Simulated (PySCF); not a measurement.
Ga2(mu-Cl)2(H)4 (Cl₂Ga₂H₄), SMILES [GaH2][Cl].[GaH2][Cl] (of the two monomers; the molecule is their bridged dimer), neutral, multiplicity 1.

Geometry optimised at B3LYP-D3(BJ)/def2-SVP. The isomer is the one that the SMILES or the coordinates give; other isomers of the formula were not compared.

The numbers are results of TDA-PBE/def2-SVPD in PySCF 2.14.0, not measurements.

Vertical excitations. The molecule is in vacuum. State labels are in the subgroup C2v.

Problem. List the lowest excited states. (Estimate from the structure and the level; the computed values follow.)

Solution. 
```tsv
state	symmetry	energy (eV)	λ (nm)	f	main pairs
S1	B1	5.37	231	0.000	HOMO→LUMO 100 %
S2	B2	5.81	213	0.000	HOMO→LUMO+1 97 %
S3	A2	6.13	202	0.000	HOMO−1→LUMO 98 %
S4	A1	6.24	199	0.001	HOMO→LUMO+2 52 %, HOMO−2→LUMO 38 %, HOMO−1→LUMO+1 9 %
S5	A1	6.35	195	0.010	HOMO−2→LUMO 61 %, HOMO→LUMO+2 26 %, HOMO−1→LUMO+1 10 %
S6	A2	6.35	195	0.000	HOMO−3→LUMO 100 %
S7	A1	6.59	188	0.007	HOMO−1→LUMO+1 52 %, HOMO→LUMO+3 41 %
S8	A2	6.68	186	0.000	HOMO−2→LUMO+1 90 %
S9	A1	6.71	185	0.000	HOMO−4→LUMO 99 %
S10	A2	6.80	182	0.000	HOMO→LUMO+4 88 %
T1	B1	5.20	239	0	HOMO→LUMO 99 %
T2	B2	5.54	224	0	HOMO→LUMO+1 97 %
T3	A2	5.86	212	0	HOMO−1→LUMO 97 %
T4	A1	5.87	211	0	HOMO→LUMO+2 77 %, HOMO−1→LUMO+1 17 %
```
Triplets are in the Tamm–Dancoff approximation.
